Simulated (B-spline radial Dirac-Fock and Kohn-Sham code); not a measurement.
# K emission of At⁷⁺

System: the At⁷⁺ ion in the configuration [Xe] 4f14 5d10, inside a Watson sphere of charge -7 and radius 3 Å (a model of the Madelung potential; inside it an electron's potential energy is raised by 33.6 eV).

Method: independent-particle rates on relativistic LDA orbitals of the hole state (multipoles up to L = 3, Coulomb Auger matrix elements, transition energies from Dirac-Fock). Computed with a radial finite-basis atomic code.

| line | multipole | energy (eV) | width (meV) | share (%) |
| --- | --- | --- | --- | --- |
| K-L1 | M1 | 78232.6 | 42.2 | 0.0641 |
| K-L2 | E1 | 78943.2 | 19400 | 29.5 |
| K-L3 | E1 | 81513.3 | 32300 | 49.0 |
| K-M1 | M1 | 91401.2 | 13.4 | 0.0203 |
| K-M2 | E1 | 91719.7 | 3590 | 5.45 |
| K-M3 | E1 | 92304.8 | 7020 | 10.7 |
| K-M4 | E2 | 92817.4 | 107 | 0.163 |
| K-M5 | E2 | 92938.5 | 128 | 0.194 |
| K-N2 | E1 | 94815.9 | 869 | 1.32 |
| K-N3 | E1 | 94963.2 | 1730 | 2.63 |
| K-N4 | E2 | 95190.0 | 29.5 | 0.0448 |
| K-N5 | E2 | 95217.5 | 35.2 | 0.0534 |
| K-O2 | E1 | 95576.3 | 186 | 0.282 |
| K-O3 | E1 | 95606.4 | 367 | 0.557 |

The listed lines hold 100.0 % of the radiative rate. The radiative width is 65.8 eV in the length form and 67.3 eV in the velocity form; the two differ because the transition energies are not eigenvalue differences of the potential that gave the orbitals. Kα2/Kα1 is 0.603 and Kβ/Kα is 0.272.
